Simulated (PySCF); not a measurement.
Isomers of C6H4ClF, one GFN2-xTB conformer each. Single-point energies are computed at PBE0/pcSseg-1 (PySCF, gas phase, no added dispersion term), electronic only.

Question: Rank them by PBE0/pcSseg-1 energy, lowest first (kcal/mol).
A. `F[C@H](C#CC#CC)Cl`
B. `C=C1C=C(Cl)/C1=C/F`
C. `F[C@@]12C=C[C@@H]1C(Cl)=C2`

Answer: B (0.0), C (12.0), A (18.7).

As drawn, the lowest has a four-membered ring and a C=C bond outside aromatic rings, which the highest lacks; the highest has a C≡C bond, which the lowest lacks. GFN2-xTB itself gives, in the same order: 0.0, 5.9, 15.5. Both levels put the same isomer lowest; measured from each level's own lowest isomer, the values differ by up to 6.1 kcal/mol (F[C@@]12C=C[C@@H]1C(Cl)=C2: 5.9 against 12.0).

Q: Which frontier levels, dipoles and rotational constants go with these structures?

A: 
```
                    SMILES  HOMO (eV, PBE0/pcSseg-1)  LUMO (eV)  dipole (D)       A, B, C (MHz)
        C=C1C=C(Cl)/C1=C/F                     -6.82      -1.26        0.93   2616, 1230, 836.5
F[C@@]12C=C[C@@H]1C(Cl)=C2                     -7.33      -1.17        1.38    3850, 1215, 1041
        CC#CC#C[C@@H](F)Cl                     -7.50      -1.36        3.89  5124, 534.3, 494.2
```

Timing: 3 timed runs behind this (PBE0/pcSseg-1 NMR shielding; inputs of 12 atoms) needed 15 to 30 s of wall time each, on one thread (processor not recorded).
